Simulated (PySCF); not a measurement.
A side-by-side comparison of computed properties.

First species: [Pd(CO)Cl3]-, CCl3OPd (charge -1 and singlet state).
SMILES: `[O+]#[C-]->[Pd-]([Cl])([Cl])[Cl]`

Second species: C4H4O.
InChI=1S/C4H4O/c5-3-4-1-2-4/h1,3H,2H2

Levels: CAM-B3LYP/def2-SVPD for HOMO energy, LUMO energy, HOMO–LUMO gap and static isotropic polarisability; TDDFT CAM-B3LYP/def2-SVPD for lowest singlet excitation; TDA CAM-B3LYP/def2-SVPD for lowest triplet excitation (Tamm–Dancoff); PBE0-D3(BJ)/def2-SVP for rotational constant A and rotational constant C. Geometries: PBE0-D3(BJ)/def2-SVP. Each structure is a single optimised conformer of the isolated species (atoms past krypton carry core potentials, spin–orbit coupling is left out); the electronic structure was computed with PySCF and density fitting.

Dipoles, sizes and rotational constants follow the conformer. The torsions of the flexible species, by atom-mapped SMILES:
- `[O:1]=[CH:2][C:3]1=[CH:4][CH2:5]1`: O1–C2–C3–C4 2°

Values for the first species:

* HOMO energy: -4.88 eV
* LUMO energy: 1.90 eV
* HOMO–LUMO gap: 6.78 eV
* Lowest singlet excitation: 2.87 eV
* Lowest triplet excitation (Tamm–Dancoff): 2.26 eV
* Static isotropic polarisability: 108.4 au
* Rotational constant A: 1.358 GHz
* Rotational constant C: 0.671 GHz

(1) Estimate the same properties for the second species, and the change in each.

## Answers

(1) 
| property | first | second | second less first |
| --- | --- | --- | --- |
| HOMO energy | -4.88 eV | -9.13 eV | -4.25 eV |
| LUMO energy | 1.90 eV | -1.21 eV | -3.11 eV |
| HOMO–LUMO gap | 6.78 eV | 7.92 eV | +1.14 eV |
| lowest singlet excitation | 2.87 eV | 3.54 eV | +0.67 eV |
| lowest triplet excitation (Tamm–Dancoff) | 2.26 eV | 3.00 eV | +0.74 eV |
| static isotropic polarisability | 108.4 au | 49.9 au | -58.5 au |
| rotational constant A | 1.358 GHz | 19.099 GHz | +17.741 GHz |
| rotational constant C | 0.671 GHz | 2.933 GHz | +2.262 GHz |

On the first: S1 lies 3.91 eV below the HOMO–LUMO gap. The principal polarisabilities are 69.9, 123.4 and 131.9 au; their mean is the isotropic value. Atoms past krypton carry effective core potentials; spin–orbit coupling is left out.

On the second: S1 lies 4.38 eV below the HOMO–LUMO gap; its leading configuration is HOMO−1→LUMO, weight 0.95. The 10 singlets span 3.54 to 8.38 eV, and their oscillator strengths add up to 0.27.

Wall time of the runs with 6 to 9 atoms in the input: PBE0-D3(BJ)/def2-SVP geometry optimisation (2 runs), 13 to 36 s each; TDDFT CAM-B3LYP/def2-SVPD (2 runs), 24 to 47 s each. They ran on one thread (processor not recorded). This isn't a like-for-like benchmark.
